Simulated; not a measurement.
ZnCCl4O3⁴⁻ (relaxed from a model of [ZnCl4(CO3)]4-, whose bonding it doesn't keep). The state is a triplet with charge -4. Geometry PBE0-D4/def2-SVPD, loosely relaxed, that of the charge -4 singlet; atoms count from 1.

Cartesian coordinates in Å:
```
Zn 0.252 0.781 0.394
Cl -16.392 -3.276 1.809
Cl 12.827 -7.992 -7.341
O -0.160 2.183 1.772
C 0.901 2.869 1.394
O 1.236 3.952 1.910
O 1.569 2.297 0.411
Cl -1.158 0.526 -1.449
Cl 0.926 -1.340 1.100
```

A multiply charged anion in the gas phase is held together partly by the finite basis. The highest occupied level of the charge -4 triplet lies above zero (up to 8.80 eV). By energy differences it is unbound by 7.90 eV (vertical, against the charge -3 doublet, at PBE0-D4/def2-SVP) and held by the finite basis. The geometry of the charge -4 triplet is only loosely relaxed. In the triplet geometry the species has come apart into loosely held pieces.

Q: Estimate the Mulliken populations from the PBE0/def2-SVP orbitals of the program.

A: 
| atom | charge (e) | spin (α − β) | d electrons |
| --- | --- | --- | --- |
| Zn1 | -0.11 | 0.98 | 9.93 |
| Cl2 | -1.00 | 0.00 | – |
| Cl3 | -1.00 | 0.00 | – |
| O4 | -0.36 | 0.36 | – |
| C5 | 0.35 | -0.08 | – |
| O6 | -0.35 | 0.22 | – |
| O7 | -0.36 | 0.36 | – |
| Cl8 | -0.58 | 0.08 | – |
| Cl9 | -0.58 | 0.08 | – |
Mulliken values depend strongly on the basis.

Q: Where does the spin sit?

A: Summed by element: Zn 0.98, Cl 0.16, O 0.95, C -0.08, of 2 unpaired in all. Largest on single atoms: Zn1 0.98, O7 0.36, O4 0.36.

Q: And the Mayer bond orders between heavy atoms (over 0.3)?

A: Zn1–O4 0.32 (2.01 Å); Zn1–O7 0.32 (2.01 Å); Zn1–Cl8 0.50 (2.33 Å); Zn1–Cl9 0.50 (2.33 Å); O4–C5 1.30 (1.32 Å); C5–O6 1.80 (1.25 Å); C5–O7 1.30 (1.32 Å).
